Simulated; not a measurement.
Results of a calculation; reference values are marked as such.
Numerical settings for neutral actinium, [Rn] 6d1 7s2. Code: a radial shooting solver on a logarithmic mesh with Libxc functionals. Model: scalar-relativistic Kohn-Sham, PBE, spin-polarised, spherical densities, point nucleus; open shells are filled with parallel spins first (spin-orbit coupling, left out, can overturn this in heavy ions). The defaults (mesh step 0.008 in ln r, mesh end at 40 bohr or more with all orbitals vanishing there, Anderson mixing 0.5 over 9 steps, residual threshold near 1e-9 with the energy settled to 1e-9 hartree or 1e-11 of itself, here a cap of 59 iterations) give E = -25703.882 hartree and 6d at -2.441 eV in 15 iterations. Run on one thread of a shared host, so times are rough (Arm Neoverse N1): 0.48 s of CPU time, 0.48 s wall, 15 iterations on 2728 mesh points. Changes against that run (0 stands for a change within the tolerance of the run):

setting                    iterations         converged  E (mhartree)  e(6d) (meV)  CPU (s)
mesh step in ln r 0.02             15               yes      +0.00113            0     0.22
mesh step in ln r 0.012            15               yes             0            0     0.33
mesh step in ln r 0.2               4                no      diverged            -     0.02
mesh end (bohr) 8                  14               yes         +26.4         +767     0.43
mesh end (bohr) 3                  13  level above zero     +6.28e+03    +3.71e+04     0.36
residual threshold 1e-05           10               yes             0     +0.00466     0.37
residual threshold 0.01            10               yes             0     +0.00466     0.37
mixing 1.5                         15               yes             0            0     0.48
linear mixing, mixing 0.5          30               yes             0            0     0.78
linear mixing, mixing 0.2          59                no      -0.00098            0      1.6
mixing history 20                  18               yes             0            0     0.55
iteration cap 2                     2                no          -391    -1.42e+03     0.11

Settled on a wrong energy, with an occupied level pushed above zero by the early mesh end: mesh end (bohr) 3 (+6.28 hartree). Apart from these: settings that end as converged yet miss the energy by more than 1 mhartree: mesh end (bohr) 8 (+0.0264 hartree). A mesh that ends early acts as a hard wall.
